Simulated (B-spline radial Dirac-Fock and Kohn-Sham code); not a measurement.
Scattering functions of B

System: the free boron atom, [He] 2s1 2p2 (not the ground configuration).

Model: relativistic Hartree-Fock (Dirac-Fock) wave functions, averaged over the configuration. Program: an atomic code on a B-spline grid. f₀ is the Fourier transform of the spherical electron density, S the Waller-Hartree incoherent function, and s = sin θ/λ.

```csv
s (Å⁻¹),f₀,S
0,5.000,0.000
0.07,4.451,0.854
0.09,4.159,1.251
0.1,4.006,1.444
0.12,3.698,1.805
0.14,3.401,2.116
0.17,3.002,2.488
0.2,2.669,2.758
0.24,2.329,3.004
0.28,2.088,3.172
0.33,1.883,3.326
0.39,1.725,3.479
0.46,1.598,3.645
0.54,1.482,3.827
0.64,1.346,4.042
0.75,1.198,4.251
0.89,1.016,4.469
1.05,0.827,4.651
1.23,0.648,4.787
1.46,0.472,4.888
1.72,0.331,4.945
2.03,0.220,4.976
2.39,0.140,4.990
```

f₀ starts at the number of electrons, 5, and has fallen to half at s ≈ 0.22 Å⁻¹. The sum of ⟨r²⟩ over the electrons is 17.29 bohr². It fixes the forward electron scattering factor, f_e(0) = (a₀/3)Σ⟨r²⟩ = 3.049 Å.

Values without a named source are computed, but for edge energies of neutral atoms, which are taken from tables.
